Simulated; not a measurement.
Reactions of CH6BFSSi, SMILES `C[SiH](F)BS`.

Program: an electronic-structure code. Geometries: PBE0-D4/def2-TZVP. ΔE: electronic, gas phase. CCSD(T)/CBS adds triple-zeta CCSD(T) − MP2 to the extrapolated MP2 energy (def2 sets, frozen cores). This one scheme is used for every species. DFT in def2-TZVPP. For Ge outer-core shells are correlated without core-valence functions, which leaves a few kJ/mol of doubt a bond. Scalar relativity is left out up to krypton. Each species was taken in one conformer, which may not be the lowest.

| reaction | CCSD(T)/CBS(def2) (kJ/mol) |
| --- | --- |
| `C[SiH](F)BS` + disilane → `[SiH3][SiH2]BS` + `C[SiH2]F` | -14 |
| `C[SiH](F)BS` + `C[S][GeH3]` → `C[SiH](F)[GeH3]` + `CSBS` | -63 |
| `C[SiH](F)BS` + CH₃NH₂ → `CNBS` + `C[SiH2]F` | -138 |
| `C[SiH](F)BS` + `BBO` → `BBO[SiH](C)F` + `BS` | ? |
| `C[SiH](F)BS` + `BCS` → `BCBS` + `C[SiH](F)S` | ? |
| `C[SiH](F)BS` + `C1=CCC1` → `C[SiH2]BS` + `FC1C=CC1` | 202 |
| `C[SiH](F)BS` + ethane → `CCBS` + `C[SiH2]F` | ? |
| `C[SiH](F)BS` + `N[SiH2]F` → `C[SiH](F)N[SiH2]F` + `BS` | -97 |
| `C[SiH](F)BS` + `CO[SiH2][SiH3]` → `CO[SiH](C)F` + `[SiH3][SiH2]BS` | -53 |
| `C[SiH](F)BS` + CH₃OH → `CO[SiH](C)F` + `BS` | -137 |

(1) Fill in the missing values. (An estimate is asked.)

Largest T1 diagnostic: 0.016, for `[SiH3][SiH2]BS`.

Results:

(1) Computed: `C[SiH](F)BS` + `BBO` → `BBO[SiH](C)F` + `BS`: -128.7 kJ/mol; `C[SiH](F)BS` + `BCS` → `BCBS` + `C[SiH](F)S`: -162.8 kJ/mol; `C[SiH](F)BS` + ethane → `CCBS` + `C[SiH2]F`: -14.8 kJ/mol.

Wall times of runs on species here (5 to 13 atoms): PBE0-D4/def2-TZVPP single point (25 runs), 0.55 to 9.6 s each on 2 to 4 threads, plus one NVIDIA H100 GPU for one of the runs; PBE0-D4/def2-TZVP vibrational analysis (24 runs), 8 s to 5.5 min each on 2 to 4 threads, plus one NVIDIA H100 GPU for one of the runs. They ran on various AMD EPYC, Arm Neoverse and Intel Xeon processors (where recorded). Some hosts and some GPUs were shared, so the times are rough. The program was a development build.
